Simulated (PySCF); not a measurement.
# Radial density of U⁺ (uranium, charge +1)

MN15, [Rn] 5f3 7s2, one real determinant. Calculation: PySCF 2.14, in ANO-RCC-VTZP (9s8p6d4f2g1h, 120 functions); scalar relativity by spin-free X2C-1e.

| r (bohr) | 4πr²ρ (e/bohr) | 4πr²(ρα − ρβ) |
| --- | --- | --- |
| 0.0111 | 130.1 | 0.0003 |
| 0.0187 | 116.8 | 0.0007 |
| 0.0315 | 163.2 | 0.0003 |
| 0.0529 | 167.2 | -0.0017 |
| 0.0891 | 151.2 | 0.0330 |
| 0.150 | 148.8 | 0.2759 |
| 0.252 | 116.7 | 0.5144 |
| 0.424 | 73.47 | 0.0091 |
| 0.713 | 37.15 | 1.2484 |
| 1.20 | 14.87 | 2.3141 |
| 2.02 | 5.234 | 0.8236 |
| 3.39 | 1.068 | 0.0768 |
| 5.71 | 0.1513 | -0.0024 |
| 9.60 | 0.0005762 | -0.0001 |

Densities and radii are taken from the X2C orbitals without a picture-change correction, which distorts them close to the nucleus.

⟨L²⟩ = 34.01 against 42 for a pure I term, so this real determinant mixes terms. Spin-orbit coupling, absent here, splits the open shell strongly.

Question: Where is the radial spin density 4πr²(ρα − ρβ) most negative, and why is it negative at all?

Answer: Around r = 5.71 bohr, down to -0.0024 e/bohr: exchange with the open shell polarises the paired shells in an unrestricted calculation.
